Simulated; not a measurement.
Species: Co. Configuration: [Ar] 3d7 4p2 (not the ground configuration).

Method: scalar-relativistic Kohn-Sham, PBE, spin-polarised, spherical densities, finite nucleus; open shells are filled with parallel spins first; Fermi nuclear charge, rms radius 3.7875 fm; computed with a radial shooting solver on a logarithmic mesh with Libxc functionals.

Energy parts (Ry):
part                       energy
total                 -2785.85414
kinetic                2821.83005
electron-nucleus      -6668.44231
Hartree                1179.46452
exchange-correlation   -118.70639

Orbitals (lengths in bohr, moments of r in powers of bohr):
orbital  occ.  eigenvalue (Ry)      <r>
1s up       1        -558.2815  0.05619
1s down     1        -558.2793  0.05619
2s up       1        -66.31866   0.2556
2s down     1        -66.20602   0.2553
2p up       3        -56.82102   0.2251
2p down     3        -56.73458   0.2248
3s up       1         -7.85241   0.7733
3s down     1         -7.60551   0.7750
3p up       3         -5.14926   0.8150
3p down     3         -4.90599   0.8180
3d up       5         -0.91563    1.038
3d down     2         -0.68521    1.068
4p up       2         -0.23565    3.682

The highest occupied level is 4p up at -3.206 eV. The electron density at the nucleus is 1.737e+04 e/bohr^3 (large components only). The spin density at the nucleus is -0.909 e/bohr^3 (1s -0.071, 2s -1.704, 3s 0.865). Summed over all electrons, <r^2> = 48.78 bohr^2, which gives a Langevin (diamagnetic) susceptibility term of -38.6 x 10^-6 cm^3/mol. The density falls to 0.001 e/bohr^3 at r = 4.84 bohr.

Time and hardware: the run behind this took 0.14 s (wall time) on one thread (processor not recorded).
